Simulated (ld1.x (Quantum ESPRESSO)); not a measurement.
**Building the PAW potential for Nd (Z = 60) (PBEsol, scalar-relativistic).**

```
Element                 : Nd (Z = 60)
Generator               : ld1.x (Quantum ESPRESSO) 7.5
Type                    : PAW
Functional              : PBEsol
Relativity              : scalar-relativistic
Frozen core             : [Kr] 4d10
Valence charge          : 14
Reference configuration : 4f4 5s2 5p6 5d0 6s1.5 6p0.5
Partial waves           : 5s (bound): rcut 2.20, rcutus 2.75 bohr; 6s (bound): rcut 2.20, rcutus 2.75 bohr; 5p (bound): rcut 2.80, rcutus 2.95 bohr; 6p (bound): rcut 2.80, rcutus 2.95 bohr; 5d (bound, empty): rcut 2.55, rcutus 2.90 bohr; 5d channel at 0.2 Ry: rcut 2.55, rcutus 2.90 bohr; 4f (bound): rcut 1.15, rcutus 1.45 bohr; 4f channel at 1.45 Ry: rcut 1.15, rcutus 1.45 bohr
Local potential         : all-electron potential smoothed inside 2.00 bohr (lloc = -1)
Core correction         : Bessel-smoothed model core, default radius (core density twice the valence density)
Augmentation charge     : PSQ, inside the norm-conserving radii
```

All-electron outer shells of the reference configuration (PBEsol, scalar-relativistic, ld1.x):

```tsv
shell	level (eV)	outermost node (bohr)	outermost maximum (bohr)
4p	-226.30	0.32	0.59
4d	-117.17	0.29	0.62
5s	-41.12	0.72	1.32
5p	-22.72	0.77	1.50
6s	-3.87	1.77	3.74
5d	-2.40	0.88	2.21
4f	-2.39	–	0.67
6p	-1.51	2.13	4.98
```

Question: Does this generation succeed?

Answer: No. ld1.x (Quantum ESPRESSO) 7.5 stopped with "find_q: problem finding q": no Bessel wave vectors were found for the pseudised augmentation function at its matching radius.

Time and hardware: the run behind this lasted 0.25 s of wall time on one thread (processor not recorded).
